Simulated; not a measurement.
Species: HAlClS, SMILES `[SH][Al-][Cl]` (charge -1, multiplicity 1).

Question: Give a relaxed geometry from the program with PBE0-D3(BJ)/def2-TZVPD.

Answer: Several could match; the one computed here: the end point of this relaxation (other conformers can exist; outside a Z-matrix the atoms follow the SMILES, hydrogens last).
Bond lengths (Å): S1–Al2 2.355, S1–H4 1.344, Al2–Cl3 2.290. Angles (°): Al2–S1–H4 96.1, S1–Al2–Cl3 97.5.
